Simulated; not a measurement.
Cost and result for the atomization energy of CH8F2N2Si2 (`N[Si@H](F)C[Si@@H](N)F`) (15 atoms, 14 bonds).

```csv
atom,x (Å),y (Å),z (Å)
N1,0.465,1.149,1.680
Si2,-0.142,-0.425,1.499
F3,1.013,-1.536,1.296
C4,-1.205,-0.572,-0.013
Si5,-0.442,0.097,-1.570
N6,1.256,0.117,-1.397
F7,-0.949,-0.808,-2.797
H8,0.981,1.575,0.925
H9,0.755,1.494,2.580
H10,-0.831,-0.781,2.762
H11,-2.150,-0.048,0.161
H12,-1.448,-1.628,-0.171
H13,-0.870,1.474,-1.904
H14,1.729,-0.656,-0.954
H15,1.838,0.547,-2.098
```

Charge 0, multiplicity 1. The structure was optimised at the PBE0-D4/def2-TZVP level. It is one conformer, not always the lowest. Program: an electronic-structure code. All runs use 2 threads of an AMD EPYC 7R13 on a shared host and a share of an NVIDIA H100 80 GB. Times are those of one run each, without the atoms' runs, and a repeat can differ threefold. Electronic energies, without spin–orbit coupling; frozen cores. CCSD(T)/CBS adds CCSD(T) − MP2 in def2-TZVPP to the MP2 limit, and its time is that of the two runs behind it. T1 = 0.011. B3LYP takes the VWN-RPA correlation (the form of Gaussian; ORCA's B3LYP/G).

CCSD(T)/CBS is a level of theory with its own doubt, some kJ/mol a heavy atom from the limit and from the frozen cores, so smaller differences don't rank the functionals.

```csv
level,functions,wall time
ωB97X-V/def2-TZVPP,351,21 s
ωB97M-V/def2-TZVPP (with forces),351,23 s
B3LYP-D4/def2-TZVPP (with forces),351,33 s
PBE-D4/def2-TZVPP (with forces),351,33 s
MP2/def2-QZVPP,665,36 s
PBE0-D4/def2-TZVPP,351,37 s
CCSD(T)/def2-TZVPP,351,50 s
r2SCAN-D4/def2-TZVPP (with forces),351,55 s
B2PLYP/def2-TZVPP,351,55 s
CCSD(T)/CBS(def2),–,86 s
```

Q: What atomization energy does each give, and how far from CCSD(T)/CBS? (Estimate.)

A: The calculation gave: 
```csv
level,atomization (kJ/mol),difference from CCSD(T)/CBS,per bond
ωB97X-V/def2-TZVPP,5728.5,12.6,0.9
ωB97M-V/def2-TZVPP (with forces),5726.1,10.2,0.7
B3LYP-D4/def2-TZVPP (with forces),5696.1,-19.8,-1.4
PBE-D4/def2-TZVPP (with forces),5757.2,41.3,3.0
MP2/def2-QZVPP,5749.3,33.4,2.4
PBE0-D4/def2-TZVPP,5659.8,-56.1,-4.0
CCSD(T)/def2-TZVPP,5538.4,-177.5,-12.7
r2SCAN-D4/def2-TZVPP (with forces),5684.7,-31.2,-2.2
B2PLYP/def2-TZVPP,5634.5,-81.4,-5.8
CCSD(T)/CBS(def2),5715.9,0.0,0.0
```

The D4 term adds +61.8 kJ/mol with B3LYP and +32.9 kJ/mol with PBE0; it sums over pairs of atoms, weighted by their polarisabilities, and B3LYP, whose exchange is more repulsive, gets the larger term. From PBE to PBE0 (25 % exact exchange), in def2-TZVPP and without D4, the atomization energy moves by −91.8 kJ/mol: exact exchange takes away binding that semilocal exchange gives to molecules. In def2-TZVPP, CCSD(T) changes the Hartree–Fock value by +1417.2 kJ/mol (the triples alone add +77.5 kJ/mol) and MP2 changes it by +1520.7 kJ/mol; breaking electron pairs costs correlation energy, which Hartree–Fock lacks.
